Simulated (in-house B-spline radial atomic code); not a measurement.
Ionising Cf V (Cf4+) with different functionals

Computed with an all-electron radial atomic-structure program (B-spline basis): four-component Dirac-Coulomb Hamiltonian, Fermi nucleus of rms radius 5.84348 fm, spin-restricted, spherical fractional occupations for the functionals. The ionisation energy is the difference of two self-consistent energies, [Rn] 5f8 → [Rn] 5f7, without Breit or QED terms; ε is the level of the shell that loses the electron (mean over j). The electron is taken from both j subshells in proportion to 2j + 1, so the result is a j average, not the step between ground levels.

Hybrids are left out here: with spherical fractional occupations of an open shell their exact exchange keeps a self-interaction that integer-occupation calculations don't have.

| method | rung | ΔSCF (eV) | -ε(5f) (eV) |
| --- | --- | --- | --- |
| LDA VWN5 | LDA | 57.37 | 48.83 |
| relativistic LDA | LDA | 57.57 | 49.02 |
| LDA PW92 | LDA | 57.36 | 48.82 |
| LDA exchange-only | LDA | 55.52 | 47.02 |
| PBE | GGA | 57.11 | 48.56 |
| PBEsol | GGA | ? | ? |
| BLYP | GGA | ? | ? |
| RPBE | GGA | 57.06 | 48.51 |
| PW91 | GGA | 57.18 | 48.63 |
| BP86 | GGA | 57.19 | 48.65 |
| AM05 | GGA | 57.17 | 48.62 |
| OLYP | GGA | 57.54 | 48.94 |

Question: What does PBEsol give?

Answer: ΔSCF 57.14 eV, and -ε(5f) = 48.60 eV.

Question: What does BLYP give?

Answer: ΔSCF 56.84 eV, and -ε(5f) = 48.31 eV.

Question: How do they compare with the NIST value?

Answer: NIST lists 52 eV ± 1.9 (tabulated theory, ground level to ground level). Errors run from +3.62 to +5.67 eV. The correlated functionals all miss on the same side by more than they spread, so the cause is common to them (Breit-QED terms, spin polarisation, the choice among j levels, multiplet and fine-structure energies, or a listed next ion that isn't the cheapest removal here) and closeness doesn't rank the functionals.

Timing: 12 timed runs behind this took 2.3 to 3 s of wall time each (median 2.8 s), on one thread (processor not recorded).
